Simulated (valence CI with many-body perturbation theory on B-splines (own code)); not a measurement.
# No XCVII in three bases

Calculated by valence CI with perturbative core correlation (CI+MBPT): four valence electrons over a frozen Dirac-Fock core [He], a basis of 9 s, 9 p, 8 d, 6 f, 3 g, 1 h functions for each j, with the one-electron correlation potential Σ1 (screened to all orders), the two-electron term Σ2, the three-electron term Σ3, Breit, model QED; selected single and double excitations, second order for the rest, scaled by the run's own slope (own B-spline code, finite nucleus).

The last digits are not significant, and no measured levels were compared; by estimate large intervals hold to a few tenths of a per cent, small ones and those within an open d or f shell to about a per cent.

The reference run has the lowest level (2s^2 2p1/2^2) J=0 and an ionisation energy of 40497.1 eV. Its largest variational space holds 20000 state functions.

Levels are named by their leading jj configuration (3d3/2^4 stands for four electrons in 3d with j = 3/2), which in mixed levels can hold well under half, so a name can repeat and another be missing. Letters in brackets count levels of one name in rising energy.

Changed runs:
A. basis 6 s, 6 p, 5 d, 3 f, 1 g
B. basis 5 s, 5 p, 4 d, 2 f

Excitation energies of the reference run in eV, and shifts in cm⁻¹:

| Level | Reference | A | B |
| --- | --- | --- | --- |
| (2s^2 2p1/2 2p3/2) J=1 | 6740 | +822 | +641 |
| (2s^2 2p1/2 2p3/2) J=2 | 6753 | +1107 | +1218 |
| (2s 2p1/2^2 2p3/2) J=2 | 7263 | +124 | -563 |
| (2s 2p1/2^2 2p3/2) J=1 | 7405 | +116 | -317 |
| (2s^2 2p3/2^2) J=2 | 13572 | +1366 | +1108 |
| (2s^2 2p3/2^2) J=0 | 13675 | +1153 | +1023 |
| (2s 2p1/2 2p3/2^2) J=2 [a] | 13974 | +482 | -497 |
| (2s 2p1/2 2p3/2^2) J=3 | 14017 | +1242 | +718 |
| (2s 2p1/2 2p3/2^2) J=0 | 14142 | +199 | -514 |
| (2s 2p1/2 2p3/2^2) J=1 [a] | 14176 | +902 | +336 |
| (2s 2p1/2 2p3/2^2) J=2 [b] | 14177 | +1034 | +755 |
| (2s 2p1/2 2p3/2^2) J=1 [b] | 14185 | +834 | +283 |
| Ionisation energy (eV) | 40497.1 | +0.14 | +0.064 |

Timing: 3 timed runs behind this took 5.3 to 19 s of wall time each, on one thread of Arm Neoverse V1. The hosts were shared with other jobs.
